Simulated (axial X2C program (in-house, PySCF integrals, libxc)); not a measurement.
## SgH⁺: cheaper levels and CCSD(T), 2c

Computed with an in-house all-electron X2C program for linear molecules (integrals from PySCF). Two-component (2c) means X2C with spin–orbit coupling and atomic mean-field two-electron Coulomb and Gaunt terms. Basis: Sg dyall-cv3z [15s16p12d9f4g], H dyall-v3z [6s2p1d] (cores contracted in-house); Gaussian nuclei, density fitting, unrestricted open shells. Masses: Sg 269 u (mass number), H 1.008 u.

State: Ω = 0 (closed shell); fragments Sg+ + H.

```json
{"level": "PBE0", "Re (Å)": "1.709", "ωe (cm⁻¹)": "2114.4", "De (eV)": "2.24"}
{"level": "HF", "Re (Å)": "1.707", "ωe (cm⁻¹)": "2198.8", "De (eV)": "0.900"}
{"level": "MP2", "Re (Å)": "1.707", "ωe (cm⁻¹)": "2165.8", "De (eV)": "2.01"}
{"level": "CCSD", "Re (Å)": "1.722", "ωe (cm⁻¹)": "2082.6", "De (eV)": "2.34"}
{"level": "r2SCAN0", "Re (Å)": "1.701", "ωe (cm⁻¹)": "2161.7", "De (eV)": "n/a"}
```

Correlated methods: 6 electrons correlated (number of frozen shells: Sg 6 s, 5 p, 3 d, 2 f; H none), 276 virtual spin orbitals or spinors in MP2, 90 natural virtuals in coupled cluster.

CCSD(T), same Hamiltonian and basis:

Re = 1.723 Å, ωe = 2066.5 cm⁻¹, De = 2.43 eV; T1 = 0.019 (Lee–Taylor normalisation).

(1) Give the differences from CCSD(T) in the columns below.

The state is one determinant whose occupation by symmetry is held fixed; it was picked as the lowest of a PBE0 search that is not exhaustive. Closed shells are restricted here (equal orbitals for both partners); the stretched side of such a curve lies too high. Dissociation energies refer to the lowest single-determinant-based atoms at the same level and basis. De is not given where an atomic determinant may have missed its ground term or J level, or where the truncated virtual space spoils (T). CCSD and (T) use frozen natural virtuals with an MP2 correction for the truncation; (T) itself is uncorrected, so its De runs slightly low. The 2c shell is closed although the spin-free state is open, so other pairings can mix in. The functionals have no current-density term, which raises determinants with orbital currents, atoms included. With the outer-core shells frozen, correlated bond lengths of heavy atoms tend to come out a few hundredths of an ångström too long. The lowest spin-free determinant has another configuration (M_S = 2, Λ = 1), so the order of states is uncertain and this need not be the ground state.

Results:

(1) 

```json
{"level": "PBE0", "ΔRe (Å)": "-0.014", "Δωe (cm⁻¹)": "48", "ΔDe (eV)": "-0.19"}
{"level": "HF", "ΔRe (Å)": "-0.016", "Δωe (cm⁻¹)": "132", "ΔDe (eV)": "-1.53"}
{"level": "MP2", "ΔRe (Å)": "-0.016", "Δωe (cm⁻¹)": "99", "ΔDe (eV)": "-0.42"}
{"level": "CCSD", "ΔRe (Å)": "-0.001", "Δωe (cm⁻¹)": "16", "ΔDe (eV)": "-0.09"}
{"level": "r2SCAN0", "ΔRe (Å)": "-0.022", "Δωe (cm⁻¹)": "95", "ΔDe (eV)": "n/a"}
```

Cost: 5 timed runs behind this (inputs of 2 atoms) took 7.1 to 19 s of wall time each (median 9.1 s), on one thread of Arm Neoverse V2. The hosts were shared, so the times are rough.
